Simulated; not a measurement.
Reaction (formal exchange of groups at a Ge–S bond): `[GeH3][S][GeH3]` + `CO[SiH3]` → `CO[SiH2][GeH3]` + `[SH][GeH3]`

Program: an electronic-structure code. Geometries: PBE0-D4/def2-TZVP. ΔE: electronic, gas phase. CCSD(T)/CBS adds triple-zeta CCSD(T) − MP2 to the extrapolated MP2 energy (def2 sets, frozen cores). DFT in def2-TZVPP. For Ge outer-core shells are correlated without core-valence functions, which leaves a few kJ/mol of doubt a bond. Scalar relativity is left out up to krypton. Each species was taken in one conformer, which may not be the lowest.

| species | PBE0-D4 energy (Eh) |
| --- | --- |
| `[GeH3][S][GeH3]` | -4555.18719 |
| `CO[SiH3]` | -406.25239 |
| `CO[SiH2][GeH3]` | -2484.20347 |
| `[SH][GeH3]` | -2477.22380 |

(1) Work out ΔE.

Largest T1 diagnostic among the species: 0.012.

Results:

(1) ΔE = (-2484.20347) + (-2477.22380) − (-4555.18719) − (-406.25239) = 0.01231 Eh = +32.3 kJ/mol. CCSD(T)/CBS gives +39.0 kJ/mol.

From PBE to PBE0 (25 % exact exchange), in def2-TZVPP and without D4, ΔE moves by +4.7 kJ/mol. Leaving LDA and LC-ωPBE aside and taking each functional with its dispersion term where it has one, the values, not all of them listed here, spread over 14.2 kJ/mol, from PBE-D4 to BHLYP-D4. LDA lies −3.4 kJ/mol from PBE without D4.

Wall-clock times of runs on species here (6 to 12 atoms): PBE-D4/def2-TZVPP single point (4 runs), 1.5 to 2.8 s each; PBE0-D4/def2-TZVP vibrational analysis (4 runs), 33 s to 2.8 min each. They ran on 2 to 4 threads of Arm Neoverse V1 (where recorded). Some hosts were shared, so the times are rough. The program was a development build.
